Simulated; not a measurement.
The numbers below are computed, except where a source is named.
Ionisation ladder of tantalum, from Ta66+ to Ta72+. Each ion is in the ground configuration listed by NIST, and IE = E(next ion) - E(this ion), with E = 0 for the bare nucleus. Level of theory: scalar-relativistic Kohn-Sham, r2SCAN, spin-polarised, spherical densities, finite nucleus; open shells are filled with parallel spins first (spin-orbit coupling, left out, can overturn this in heavy ions); meta-GGA in the generalised Kohn-Sham scheme; Fermi nuclear charge, rms radius 5.3507 fm (a radial shooting solver on a logarithmic mesh with Libxc functionals).

species,configuration,E (hartree),"IE, Delta-SCF (eV)",-e(HOMO) (eV),HOMO,<r> HOMO (bohr),"IE, NIST (eV)",kind,error (eV)
Ta66+,[He] 2s2 2p3,-8981.8719,16626.2,16467.8,2p up,0.0678,16150,theory,+476.2
Ta67+,[He] 2s2 2p2,-8370.8711,16949.7,16793.6,2p up,0.0674,17840,theory,-890.3
Ta68+,[He] 2s2 2p1,-7747.9809,17263.8,17113.4,2p up,0.0671,18250,theory,-986.2
Ta69+,[He] 2s2,-7113.5462,18792.8,18687.7,2s,0.0756,18760,theory,+32.8
Ta70+,[He] 2s1,-6422.9222,19121.1,19014.0,2s up,0.0753,19088.5,theory,+32.6
Ta71+,[He],-5720.2336,77130,76673,1s,0.0186,76852.0,theory,+278.2
Ta72+,1s1,-2885.7502,78525,78064,1s up,0.0185,78394.6,theory,+130.6

Reference values: NIST Atomic Spectra Database (exp. = measured, semi-emp. = semi-empirical, theory = theoretical value adopted there). The ionisation energy per charge of the ion left behind rises most, in proportion, at Ta71+ ([He]), from 269.31 to 1071.3 eV. Open shells are spherical and high-spin; term and fine-structure splittings are not resolved. Spin-orbit splitting is averaged out at the scalar-relativistic level.

Timing: 7 timed runs behind this took 0.02 to 0.07 s of wall time each (median 0.05 s), on one thread (processor not recorded).
